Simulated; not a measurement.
Input:

Input:
```yaml
crystal:
  periodic: [false, false, false]
  atoms:
    - {symbol: Te, position_ang: [-0.00070909, 0.04327509, 0.00226130]}
    - {symbol: H, position_ang: [-1.16040669, -1.14501690, -0.04830027]}
    - {symbol: H, position_ang: [1.19727946, -1.10528797, -0.06928709]}
basis:
  gaussian:
    orbitals: def2-TZVP
hamiltonian:
  xc: {name: PBE}
relax: {f_tol: 0.003, max_steps: 100}
```

Which total energy does the run end on?

-269.19833 Eh (PBE/def2-TZVP). The basis has 62 functions.
